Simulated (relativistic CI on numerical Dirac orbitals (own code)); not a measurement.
Slater and spin-orbit integrals, Pu XXXV

Method of calculation: Dirac-Coulomb-Breit CI, KLI orbitals optimised for each configuration, model QED (radiative potential, 1s self-energy scaled to tabulated hydrogen-like ionisation energies), unscaled Slater integrals (own radial code, finite nucleus).

Slater integrals F^k, G^k are unscaled and averaged over j, outside the closed core [Kr]; ζ comes from projecting the Hamiltonian with its Breit term on Σ l·s of the shell.

- 4d10.4f13.5s: ζ(4f) = 30083, G^3(4f,5s) = 46686 cm⁻¹; <r>(4f) = 0.3229, <r^2>(4f) = 0.12, <r>(5s) = 0.578, <r^2>(5s) = 0.3725 (bohr units).
- 4d10.4f12.5s2: F^2(4f,4f) = 325540, F^4(4f,4f) = 211760, F^6(4f,4f) = 154710, ζ(4f) = 30597 cm⁻¹; <r>(4f) = 0.3207, <r^2>(4f) = 0.1183 (bohr units).
- 4d10.4f13.5p: ζ(4f) = 30153, F^2(4f,5p) = 130740, G^2(4f,5p) = 39718, G^4(4f,5p) = 37576, ζ(5p) = 469510 cm⁻¹; <r>(4f) = 0.3227, <r^2>(4f) = 0.1199, <r>(5p) = 0.6206, <r^2>(5p) = 0.4313 (bohr units).

Averages of the first 10 configurations, taken without configuration mixing, which lowers the lowest level and can move excited configurations by several eV; other configurations of the list can lie among them:

| Configuration | Parity | States | Average energy above the lowest level (eV) |
| --- | --- | --- | --- |
| 4d10.4f14 | even | 1 | 0.2 |
| 4d10.4f13.5s | odd | 28 | 187.9 |
| 4d10.4f12.5s2 | even | 91 | 388.6 |
| 4d10.4f13.5p | even | 84 | 319.4 |
| 4d10.4f12.5s.5p | odd | 1092 | 516.4 |
| 4d10.4f13.5d | odd | 140 | 472.2 |
| 4d10.4f12.5p2 | even | 1365 | 651.7 |
| 4d10.4f12.5s.5d | even | 1820 | 672.5 |
| 4d9.4f13.5s2 | odd | 140 | 775.6 |
| 4d9.4f14.5s | even | 20 | 577.5 |

Cost: the run behind this took 1.3 s on one thread (processor not recorded).
